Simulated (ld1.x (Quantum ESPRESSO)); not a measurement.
Pseudopotential generation for hafnium (Hf): TM, PBE, scalar-relativistic.

Hf, norm-conserving Troullier–Martins (Kleinman–Bylander form), made with ld1.x (Quantum ESPRESSO) 7.5 (PBE, scalar-relativistic). Core [Kr] 4d10 4f14, reference 5s2 5p6 5d2 6s1.5 6p0 (charge +0.5). Waves: 5s (bound): rc 1.10 bohr; 5p (bound): rc 1.20 bohr; 5d (bound): rc 2.55 bohr. Local part: all-electron potential smoothed inside 1.65 bohr (lloc = -2). Core correction: none.

Occupied shells without a wave of their own: 6s. They enter only through the test configuration that unscreens the potential.

Question: Does the generator finish with these settings?

Answer: No. ld1.x (Quantum ESPRESSO) 7.5 stopped with "run_pseudo: Errors in PS-KS equation": the pseudo-atom solver did not find the valence states with the expected number of nodes, which is the usual sign of a ghost state. Before that it printed "Warning: n=2, l=0 expected 1 nodes, found 2".

Cost: the run behind this lasted 0.99 s of wall time on one thread (processor not recorded).
